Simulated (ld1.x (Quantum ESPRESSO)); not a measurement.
Np: RRKJ pseudisation with PBE, scalar-relativistic reference atom.

Input for ld1.x (Quantum ESPRESSO) 7.5:

```
&input
   title='Np', zed=93., rel=1, dft='PBE', iswitch=3,
   config='[Rn] 5f4 6d2 7s1 7p0',
   nld=4, rlderiv=4.00, eminld=-2.0, emaxld=5.0, deld=0.02
 /
 &inputp
   pseudotype=2, tm=.false., lloc=0,
   nlcc=.false.,
   file_pseudopw='Np.UPF', file_wfcaegen='ae.wfc', file_wfcncgen='nc.wfc', file_beta='beta', file_chi='chi'
 /
4
7P  2  1   0.00   0.00  3.70  3.70  0.0
6D  3  2   2.00   0.00  2.50  2.50  0.0
5F  4  3   4.00   0.00  1.25  1.25  0.0
7S  1  0   1.00   0.00  3.00  3.00  0.0
 &test
   configts(1)='5f4 6d2 7s1 7p0'
 /
```

Command:

```bash
ld1.x < Np.in > Np.out
```

The program printed (shortened: banner, matrices, multipoles, cross overlaps and the repeated all-electron block are left out):

```
[... start of the log left out ...]
     s(2S/2S) =  1.000000  <r> =   0.0563  <r2> =    0.0038  r(max) =   0.0476
     s(2P/2P) =  1.000000  <r> =   0.0527  <r2> =    0.0034  r(max) =   0.0410
     s(3S/3S) =  1.000000  <r> =   0.1454  <r2> =    0.0242  r(max) =   0.1343
     s(3P/3P) =  1.000000  <r> =   0.1500  <r2> =    0.0261  r(max) =   0.1377
     s(4S/4S) =  1.000000  <r> =   0.3145  <r2> =    0.1116  r(max) =   0.2989
     s(4P/4P) =  1.000000  <r> =   0.3394  <r2> =    0.1307  r(max) =   0.3222
     s(3D/3D) =  1.000000  <r> =   0.1365  <r2> =    0.0218  r(max) =   0.1127
     s(5S/5S) =  1.000000  <r> =   0.6525  <r2> =    0.4757  r(max) =   0.6172
     s(5P/5P) =  1.000000  <r> =   0.7354  <r2> =    0.6066  r(max) =   0.6907
     s(4D/4D) =  1.000000  <r> =   0.3520  <r2> =    0.1425  r(max) =   0.3222
     s(6S/6S) =  1.000000  <r> =   1.4372  <r2> =    2.3078  r(max) =   1.3230
     s(5D/5D) =  1.000000  <r> =   0.8613  <r2> =    0.8422  r(max) =   0.7826
     s(4F/4F) =  1.000000  <r> =   0.3473  <r2> =    0.1411  r(max) =   0.2808
     s(6P/6P) =  1.000000  <r> =   1.7869  <r2> =    3.5994  r(max) =   1.5760
     s(5F/5F) =  1.000000  <r> =   1.4238  <r2> =    2.5728  r(max) =   1.0176
     s(6D/6D) =  1.000000  <r> =   3.4083  <r2> =   14.2639  r(max) =   2.4107
     s(7S/7S) =  1.000000  <r> =   4.0875  <r2> =   18.9793  r(max) =   3.4639
     s(7P/7P) =  1.000000  <r> =   6.3954  <r2> =   47.3186  r(max) =   5.1034

     ------------------------ End of All-electron run ------------------------

     --------------------- Generating NC pseudopotential ---------------------

      Generating local pot.: lloc=0, matching radius rcloc =   3.0000
     Message from routine compute phi:
     negative determinant

      ld=   0.355928 f2ae  0.123990 faenor  0.105447
           1        1294        1293   101.23054170707820

 %%%%%%%%%%%%%%%%%%%%%%%%%%%%%%%%%%%%%%%%%%%%%%%%%%%%%%%%%%%%%%%%%%%%%%%%%%%%%%
     Error in routine compute_chi (1):
     n is too large
 %%%%%%%%%%%%%%%%%%%%%%%%%%%%%%%%%%%%%%%%%%%%%%%%%%%%%%%%%%%%%%%%%%%%%%%%%%%%%%

     stopping ...
```

The run stopped because the Bessel-function wave could not be built (negative determinant in compute_phi), and the routine for χ then failed on it.

The run took about 0.21 s on one core of a shared server CPU.
